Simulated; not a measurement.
Results of a calculation; reference values are marked as such.
Correlation energies from several functionals, in hartree. Species: Ar3+ [Ne] 3s2 3p3; Og [Rn] 5f14 6d10 7s2 7p6; Tl2+ [Xe] 4f14 5d10 6s1; Tb4+ [Xe] 4f7; Li [He] 2s1. Code: a radial shooting solver on a logarithmic mesh with Libxc functionals. Model: non-relativistic Kohn-Sham, PBE, spin-polarised, spherical densities, point nucleus. Every spin shell is full or empty, so the densities are truly spherical. Functionals are evaluated on that one density, not self-consistently.

| functional | Ar3+ | Og | Tl2+ | Tb4+ | Li |
|---|---|---|---|---|---|
| PW92 | -1.2300 | -12.886 | -8.3462 | -6.2281 | -0.15072 |
| PZ | -1.2234 | -12.908 | -8.3526 | -6.2208 | -0.15009 |
| Wigner | -0.71119 | -6.4050 | -4.2791 | -3.2331 | -0.10418 |
| LYP | -0.62046 | -6.5808 | -4.3363 | -3.2438 | -0.053766 |
| PW91 | -0.62622 | -8.3903 | -5.2737 | -3.8258 | -0.057132 |
| AM05 | -1.1158 | -12.236 | -7.8701 | -5.8395 | -0.13163 |
| OP (B88) | -0.59355 | -6.4979 | -4.2585 | -3.1736 | -0.061891 |
| revTPSS | -0.58411 | -7.9072 | -4.9513 | -3.5800 | -0.052254 |

Timing: 5 timed runs behind this took 0.16 to 0.55 s of wall time each (median 0.38 s), on one thread (processor not recorded).
